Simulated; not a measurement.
All-electron atom: Tl4+ in [Xe] 4f14 5d9.

Calculated with a radial shooting solver on a logarithmic mesh with Libxc functionals: Dirac Kohn-Sham, RPBE, spin-unpolarised, spherical densities, finite nucleus; open shells fill j = l - 1/2 first; Fermi nuclear charge, rms radius 5.4759 fm.

Energy parts (hartree):
part                       energy
total                 -20280.1886
kinetic                23479.6389
electron-nucleus      -51097.5768
Hartree                 7718.7737
exchange-correlation    -381.0244

Orbitals (lengths in bohr, moments of r in powers of bohr; <r^-3> diverges for s and p1/2; r(max) is where P^2 peaks):
orbital  occ.  eigenvalue (hartree)  <r^-3>   r(max)       <r^4>  small-component weight
1s1/2       2             -3141.408       -  0.01003   3.761e-07                9.51e-02
2s1/2       2             -560.2934       -  0.05836  0.00005418                2.19e-02
2p1/2       2             -538.0582       -  0.04279  0.00003201                2.20e-02
2p3/2       4             -462.1604   22400  0.05039  0.00005094                1.94e-02
3s1/2       2             -135.0193       -   0.1642    0.001960                7.35e-03
3p1/2       2             -124.9536       -   0.1530    0.001701                7.30e-03
3p3/2       4             -108.0797    5261   0.1684    0.002394                6.55e-03
3d3/2       4             -91.41540   921.9   0.1309    0.001576                6.44e-03
3d5/2       6             -87.81139   756.6   0.1351    0.001745                6.24e-03
4s1/2       2             -31.45311       -   0.3695     0.04330                2.52e-03
4p1/2       2             -27.10811       -   0.3672     0.04584                2.42e-03
4p3/2       4             -23.00621    1284   0.3985     0.06365                2.13e-03
4d3/2       4             -15.90217   203.4   0.3903     0.07435                1.93e-03
4d5/2       6             -15.13657   163.1   0.3998     0.08202                1.86e-03
4f5/2       6              -5.96706   35.26   0.3558      0.1328                1.49e-03
4f7/2       8              -5.79790   33.44   0.3603      0.1404                1.46e-03
5s1/2       2              -6.47738       -   0.8089       1.064                6.63e-04
5p1/2       2              -5.01438       -   0.8498       1.447                5.79e-04
5p3/2       4              -4.26385   231.7   0.9269       2.090                4.91e-04
5d3/2       4              -2.23264   24.63    1.082       5.659                3.18e-04
5d5/2       5              -2.14210   19.36    1.113       6.383                3.00e-04

The highest occupied level is 5d5/2 at -58.290 eV. The electron density at the nucleus is 2.525e+06 e/bohr^3. The density falls to 0.001 e/bohr^3 at r = 3.05 bohr. For comparison, the ionisation energy in NIST's Atomic Spectra Database is 62.6 eV (measured). In exact Kohn-Sham theory the highest level is minus the ionisation energy, but local and semilocal functionals leave it too shallow, through self-interaction and a potential that decays too fast; potentials with the right tail come closer.

Beside tabulated values, note that spin-unpolarised runs miss the spin-polarisation part of the exchange energy of open shells.

The calculation behind this took 0.21 s (wall time) on one thread of Arm Neoverse N1. The host was shared with other jobs.
